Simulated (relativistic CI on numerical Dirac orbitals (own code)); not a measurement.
## Sensitivity of the levels of Ac¹⁰⁺ to α and to the nuclear radius

These numbers are calculated, not measured: Dirac-Coulomb-Breit CI, KLI orbitals optimised for each configuration, derivatives by finite differences, unscaled Slater integrals, QED left out (own radial code, finite nucleus).

CI space (outside the closed core [Xe] 4f14): 5d¹⁰6s, 5d¹⁰6p, 5d¹⁰6d, 5d¹⁰5f, 5d⁹6s², 5d¹⁰6f, 5d⁹6s5f, 5d⁸6s6p². Levels of other configurations are missing.

With x = (α/α₀)² − 1 an excitation energy changes as ω = ω₀ + qx; K = 2q/ω₀ is the relative enhancement. Terms are leading LS components, so labels can repeat. The field-shift factor is F = δν/δ⟨r²⟩ for the transition from the lowest level.

Lowest level 5d¹⁰6s ²S1/2.

```
          Level  ω₀ (cm⁻¹)  q (cm⁻¹)  F (GHz/fm²)
  5d¹⁰6p ²P°1/2     149691     36260         -460
  5d¹⁰6p ²P°3/2     232859    152400         -507
  5d¹⁰5f ²F°5/2     302855    192500         -516
  5d¹⁰5f ²F°7/2     307306    195600         -514
   5d⁹6s² ²D5/2     424241   -218200          567
   5d¹⁰6d ²D3/2     452941    147000         -463
   5d¹⁰6d ²D5/2     467287    169500         -495
   5d⁹6s² ²D3/2     476764   -159700          544
 5d⁹6s5f ⁴P°1/2     681841    -23810         53.2
 5d⁹6s5f ⁴P°3/2     687814    -21160         53.5
 5d⁹6s5f ⁴P°5/2     698202    -18070         54.4
 5d⁹6s5f ²P°1/2     701901    -17070         33.9
5d⁹6s5f ⁴H°13/2     702108    -21920         56.1
```

At this charge transitions that keep the count of f electrons are usually good to a few per cent. Levels and lines within the n = 5 or 6 shells can be off by up to 10 % or somewhat more, and those that change n by about 2 %, since core polarisation is missing. Levels that differ in their count of f electrons can be misplaced by several ten thousand cm⁻¹, since the correlation energy of f electrons is missing or only estimated; rates across such gaps can be off by orders of magnitude.

Which transition from the lowest level has the largest |K|?

5d¹⁰6p ²P°3/2 at 232859 cm⁻¹, K = 1.31.
